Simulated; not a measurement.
Mg V, configuration [He] 2s1 2p5 (not the ground configuration). All-electron calculation, non-relativistic Kohn-Sham, SCAN, spin-unpolarised, spherical densities, point nucleus; meta-GGA in the generalised Kohn-Sham scheme. Program: a radial shooting solver on a logarithmic mesh with Libxc functionals.

Normalised radial functions P(r) = r R(r), r in bohr:

```
   r/bohr * 1s, o 2s, + 2p (the largest magnitude, 2.48, reaches the edge; | marks zero, & curves that meet)
  0.01134                             + o      *
  0.01525                             +  o       *
  0.02067                             +   o         *
  0.02779                             +    o           *
  0.03736                             |+    o              *
  0.05063                             |+    o                 *
  0.06808                             | +    o                  *
  0.09226                             |  +  o                    *
    0.124                             |   o+                   *
   0.1681                             |o     +            *
    0.226                         o   |         +   *
   0.3039                    o        |       *   +
   0.4118                o            |  *         +
   0.5537               o             |*           +
   0.7504                 o           *          +
    1.009                     o       *      +
    1.367                          o  *  +
    1.838                            o*+
```

1s: eigenvalue -1363.6 eV, 0 radial nodes, <r> = 0.131 bohr, 90 % of the charge inside 0.234 bohr. 2s: eigenvalue -162.49 eV, 1 radial node at r = 0.179 bohr, <r> = 0.651 bohr, 90 % of the charge inside 1.02 bohr. 2p: eigenvalue -128.87 eV, 0 radial nodes, <r> = 0.609 bohr, 90 % of the charge inside 1.01 bohr.

The run behind this took 0.04 s on one thread (processor not recorded).
